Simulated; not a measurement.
Results of a calculation; reference values are marked as such.
Q: No22+, 80 electrons, occupied as [Hg]. Level of theory: scalar-relativistic Kohn-Sham, LB94 model potential, spin-unpolarised, spherical densities, finite nucleus; Fermi nuclear charge, rms radius 5.9 fm (estimated from 0.836 A^(1/3) + 0.57 fm) (a radial shooting solver on a logarithmic mesh with Libxc functionals). Some entries of the table are withheld. Estimate them.

orbital,occ.,eigenvalue (eV),<r^2> (bohr^2),r(max) (bohr)
1s,2,-150936.8,0.0001921,0.006625
2s,2,-29876.94,0.002829,0.04079
2p,6,-23898.97,0.002698,0.03609
3s,2,-8200.501,0.01818,0.1165
3p,6,-6579.429,0.02043,0.1220
3d,10,-5391.725,0.01719,0.1003
4s,2,-2604.098,0.08207,0.2581
4p,6,-2077.082,(1),0.2812
4d,10,-1624.281,0.1061,0.2835
4f,14,-1174.345,0.09816,0.2406
5s,2,-1000.942,0.3171,0.5170
5p,6,-821.8575,0.3992,0.5776
5d,10,-655.1021,0.4905,0.6314
6s,2,-510.0257,1.029,0.9643
5f,0,-492.0878,0.6209,(2)
6p,0,-440.4527,1.275,1.080
6d,0,-370.3828,1.585,1.208
7s,0,-314.0819,2.593,1.599

A: 
(1) 4p <r^2> (bohr^2): 0.09870
(2) 5f r(max) (bohr): 0.6905

Cost: the run behind this took 16 s (wall time) on one thread (processor not recorded).
